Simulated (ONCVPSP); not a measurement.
**Building the ONCV potential for ruthenium (PW91, scalar-relativistic).**

ruthenium (Ru), optimised norm-conserving Vanderbilt (ONCV), made with ONCVPSP 4.0.1 (PW91, scalar-relativistic). Core [Kr], reference 4d7 5s1. Waves: 5s: rc 2.60 bohr, ncon 4, nbas 8, qcut 3 1/bohr, 2 projectors, debl 3.9 Ha; p scattering state at 0.41 Ha: rc 2.35 bohr, ncon 4, nbas 9, qcut 3.9 1/bohr, 2 projectors, debl 1.2 Ha; 4d: rc 2.20 bohr, ncon 4, nbas 8, qcut 5.8 1/bohr, 2 projectors, debl 0.7 Ha. Local part: polynomial inside 1.90 bohr (lpopt 5, dvloc0 6 Ha). Core correction: Teter function, fcfact 2, rcfact 1.15.

All-electron outer shells of the reference configuration (PW91, scalar-relativistic, ld1.x):

| shell | level (eV) | outermost node (bohr) | outermost maximum (bohr) |
| --- | --- | --- | --- |
| 4p | -46.47 | 0.49 | 0.98 |
| 4d | -5.26 | 0.48 | 1.21 |
| 5s | -4.30 | 1.24 | 2.73 |

Q: Is a potential produced?

A: No. ONCVPSP 4.0.1 stopped with "ERROR pspot: first pseudo wave function has node, program will stop": the optimised pseudo-wave of the first projector has a node, so the radial equation cannot be inverted for a potential. It happened in the s channel.

Time and hardware: the ONCVPSP run behind this lasted 0.55 s of wall time on one thread (processor not recorded).
